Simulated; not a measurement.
```yaml
crystal:
  periodic: [false, false, false]
  atoms:
    - {symbol: Mg, position_ang: [0.006641, 0.002830, -0.000029]}
    - {symbol: C, position_ang: [0.007151, 0.011368, 2.032577]}
    - {symbol: N, position_ang: [0.002449, 0.018171, 3.195657]}
    - {symbol: C, position_ang: [-0.003359, -0.009704, -2.032603]}
    - {symbol: N, position_ang: [-0.012882, -0.022666, -3.195603]}
basis:
  gaussian: {orbitals: def2-SVP}
magnetization: {spin_polarized: true, initial_magnetization: 2}
hamiltonian: {xc: {name: B97}, pseudopotentials: {relativity: none}}
charge: 1
output: {forces: true}
```

```sh
$ dft run in.yaml --threads 4 --pin off --events-out ev --progress --plain --max-ram 3916MiB
```

Output, abridged:

```
Error: YAML parse error: error: line 13 column 1: unknown field `charge`, expected one of crystal, accuracy, basis, kpoints, hamiltonian, magnetization, projection, total_charge, correlation, batch, efield, external_charges, scf, relax, neb, saddle, md, ramp, phonons, dielectric, real_time, elastic, magnetic_configurations, gw, evaluate, workflow, output, checkpoint, execution
11 | magnetization: {spin_polarized: true, initial_magnetization: 2}
12 | hamiltonian: {xc: {name: B97}, pseudopotentials: {relativity: non…
13 | charge: 1
14 | output: {forces: true}
```

Task: What is wrong with this run?

Result: The input holds a key that doesn't belong there (the charge goes under total_charge). The input was rejected before any iteration.

Run time: the run behind this (5 atoms in its input) lasted 0.05 s of wall time on 4 threads of AMD EPYC 7B13. The host was shared, and the program was a development build.
